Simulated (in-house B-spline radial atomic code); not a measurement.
**Response and correlation of Fl¹⁴⁺**

Closed shell [Rn] 5f14. Computed with an all-electron radial atomic-structure program (B-spline basis): Dirac-Hartree-Fock, relativistic RPA (time-dependent Dirac-Hartree-Fock) for the response and second-order many-body perturbation theory for correlation, no-pair Dirac-Coulomb Hamiltonian, finite nucleus.

The configuration is carried over from the isoelectronic series.

Command:
```bash
python run_mb.py task.json out
```
Settings (nuclear radius in fm, box in bohr, cutoff in hartree):
```
basis_form          2
Z                   114
core_configuration  [Rn] 5f14
rms_radius          6.10357
mass_number         290
speed_of_light      137.036
box_radius          5.156
lmax                7
intervals           58
virtual_cutoff      324900.0
```

Run time, properties included: 23 s on 1 thread of Intel(R) Xeon(R) 6975P-C (shared host).

```csv
"multipole (bohr³, bohr⁵, bohr⁷)",uncoupled,coupled RPA
dipole,1.3598,?
quadrupole,0.70212,0.74186
octupole,1.5106,1.7576
```

**Question.** What is the coupled dipole polarisability?

**Answer.** 1.0325 atomic units, -24 % against the uncoupled value.

**Question.** Which subshells carry the dipole polarisability?

**Answer.** 6p3/2 67.6 %, 5f7/2 13.3 %, 6p1/2 9.5 %.

**Question.** What does the dipole shielding factor come to?

**Answer.** The dipole shielding factor is 0.882, against the exact N/Z = 100/114 = 0.877 of the non-relativistic theorem.

Dipole polarisability at imaginary frequency:

| u (Eh) | α(iu) (bohr³) |
| --- | --- |
| 0 | 1.033 |
| 2.9 | 0.6693 |
| 8.71 | 0.2483 |
| 17.4 | 0.09602 |
| 29 | 0.04377 |
| 58.1 | 0.01463 |
| 116 | 0.004654 |
| 290 | 0.0008881 |

**Question.** What dispersion coefficients follow for two such ions (the dispersion part alone)?

**Answer.** C6 = (3/π)∫α(iu)²du = 3.48 hartree·bohr⁶ and C8 = 14.54 hartree·bohr⁸.

Lowest J = 1 odd-parity excitations:

```tsv
energy (eV)	oscillator strength	leading channel	weight
56.629	0.0136	6p3/2 → d3/2	0.932
70.545	2.58	6p3/2 → d5/2	0.887
91.283	1.33	6p3/2 → s1/2	0.989
108.89	0.016	5f7/2 → d5/2	0.525
112.52	1.24	5f5/2 → d3/2	0.53
116.7	0.00285	5f5/2 → d5/2	0.942
124.58	2.75	6p1/2 → d3/2	0.929
153.8	0.157	6p1/2 → s1/2	0.642
```

Second-order correlation energy by the highest angular momentum of the excited pair (hartree): s -0.06529, p -0.3989, d -1.013, f -1.696, g -2.777, h -0.9338, i -0.4368, k -0.2168.

**Question.** What is the second-order correlation energy at the partial-wave limit?

**Answer.** The listed waves sum to -7.5387 hartree; extrapolating the increments as (l + 1/2)⁻⁴ gives -7.9817 hartree, -2.17 eV per electron.
